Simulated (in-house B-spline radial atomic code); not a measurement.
Successive ionisation energies of uranium; each step leads to the configuration of the next row (after the last: [He] 2s2 2p3). NIST's values go from ground level to ground level; the uncertainty of those that are theory runs from under 0.1 % in few-electron ions to several per cent in heavy many-electron ones. Computed with a radial B-spline atomic code at the basis-set limit: non-relativistic Hartree-Fock, average of the configuration, point nuclei.

This level leaves out relativity, spin-orbit splitting included, which matters for heavy ions.

| ion | configuration | ionisation energy (eV) | tabulated value (eV) | computed minus tabulated (eV) | highest orbital | largest mean radius (bohr) |
| --- | --- | --- | --- | --- | --- | --- |
| U68+ | [Ar] 3d6 | 8109.0 | 8090 | 19 | 3d | 0.16382 |
| U69+ | [Ar] 3d5 | 8283.7 | 8260 | 24 | 3d | 0.16318 |
| U70+ | [Ar] 3d4 | 8459.8 | 8650 | -190 | 3d | 0.16254 |
| U71+ | [Ar] 3d3 | 8637.5 | 8830 | -193 | 3d | 0.1619 |
| U72+ | [Ar] 3d2 | 8816.6 | 9030 | -213 | 3d | 0.16127 |
| U73+ | [Ar] 3d1 | 8997.1 | 9210 | -213 | 3d | 0.16064 |
| U74+ | [Ne] 3s2 3p6 | 9471.1 | 9720 | -249 | 3p | 0.16001 |
| U75+ | [Ne] 3s2 3p5 | 9625.2 | 9870 | -245 | 3p | 0.15955 |
| U76+ | [Ne] 3s2 3p4 | 9780.1 | 10040 | -260 | 3p | 0.1591 |
| U77+ | [Ne] 3s2 3p3 | 9935.9 | 10200 | -264 | 3p | 0.15864 |
| U78+ | [Ne] 3s2 3p2 | 10092.5 | 11410 | -1318 | 3p | 0.15819 |
| U79+ | [Ne] 3s2 3p1 | 10250.0 | 11600 | -1350 | 3p | 0.15774 |
| U80+ | [Ne] 3s2 | 10548.2 | 11990 | -1442 | 3s | 0.15729 |
| U81+ | [Ne] 3s1 | 10703.4 | 12160 | -1457 | 3s | 0.15679 |
| U82+ | [He] 2s2 2p6 | 24811.1 | 25260 | -449 | 2p | 0.067634 |
| U83+ | [He] 2s2 2p5 | 25223.9 | 25680 | -456 | 2p | 0.067411 |
| U84+ | [He] 2s2 2p4 | 25639.5 | 26150 | -510 | 2p | 0.067188 |

(1) Where is the largest jump?

## Answers

(1) From U81+ to U82+, by a factor of 2.32 (10703 to 24811 eV); the highest orbital goes from 3s to 2p.

Timing: 18 timed runs behind this took 0.02 to 0.05 s of wall time each (median 0.04 s), on one thread (processor not recorded).
